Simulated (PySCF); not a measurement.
Species: C4H4AlF3O4S.
SMILES with atom numbers: `[O:1]=[S:2](=[O:3])([C:4]1=[CH:5][O:6][AlH2-:7][O+:8]=[CH:9]1)[C:10]([F:11])([F:12])[F:13]` (hydrogens: H14 on C5; H15, H16 on Al7; H17 on C9)

Cartesian coordinates in Å at the PBE0-D3(BJ)/def2-SVP level; atoms count from 1:
```
atom  x, y, z in Å
O1    -1.5712   -1.8745    1.6134
S2    -1.5542   -0.4764    1.2171
O3    -2.0696    0.5995    2.0475
C4     0.0574   -0.0588    0.6777
C5     0.4570    1.2916    0.7246
O6     1.5960    1.7031    0.3970
Al7    3.0758    0.6989   -0.2104
O8     2.1160   -0.9206   -0.0797
C9     0.9293   -1.0954    0.2889
C10   -2.5354   -0.3926   -0.3660
F11   -2.4594    0.8319   -0.8622
F12   -3.7892   -0.6966   -0.1161
F13   -2.0311   -1.2474   -1.2418
H14   -0.2739    2.0374    1.0801
H15    4.1841    0.7142    0.9164
H16    3.3010    1.0225   -1.7417
H17    0.5508   -2.1311    0.3176
```

Computed at PBE0/pcSseg-1 (PySCF, non-relativistic), with Q(17O) = −0.0256 b, Q(33S) = −0.0678 b, Q(27Al) = 0.1466 b: O1, 17O (I = 5/2): χzz = -8.519 MHz, η = 0.144; S2, 33S (I = 3/2): χzz = 4.108 MHz, η = 0.618; O6, 17O (I = 5/2): χzz = 8.607 MHz, η = 0.555; Al7, 27Al (I = 5/2): χzz = -30.63 MHz, η = 0.809.

**Question.** Find the zero-field quadrupole resonance frequencies of 17O at O1.

**Answer.** From the eigenvalues of H = χ/[4I(2I − 1)] × [3Iz² − I(I + 1) + η(Ix² − Iy²)], steps between neighbouring levels, labelled as for η = 0: ±1/2↔±3/2 1.307 MHz, ±3/2↔±5/2 2.545 MHz (sulfonyl oxygen).

**Question.** Where would the pure quadrupole (NQR) lines of 33S at S2 fall for the rigid, isolated species?

**Answer.** From ν = (|χ|/2)√(1 + η²/3): ν = 2.181 MHz (sulfonyl sulfur).

**Question.** Find the zero-field quadrupole resonance frequencies of 17O at O6.

**Answer.** From the eigenvalues of H = χ/[4I(2I − 1)] × [3Iz² − I(I + 1) + η(Ix² − Iy²)], steps between neighbouring levels, labelled as for η = 0: ±1/2↔±3/2 1.667 MHz, ±3/2↔±5/2 2.450 MHz (oxygen bonded to Al and C).

**Question.** Find the zero-field quadrupole resonance frequencies of 27Al at Al7.

**Answer.** From the eigenvalues of H = χ/[4I(2I − 1)] × [3Iz² − I(I + 1) + η(Ix² − Iy²)], steps between neighbouring levels, labelled as for η = 0: ±1/2↔±3/2 7.117 MHz, ±3/2↔±5/2 8.360 MHz (aluminium bonded to 2 O and 2 H).

In a crystal, neighbours and librations shift these lines. The basis is small and wasn't made for field gradients, so the couplings can be 20 % off.

One conformer stands for the species.

Run time: the PBE0/pcSseg-1 NMR shielding run behind this (17 atoms in its input) took 88 s (wall time) on one thread of Arm Neoverse V2, with a peak memory of 1.3 GiB. The host was shared with other jobs.
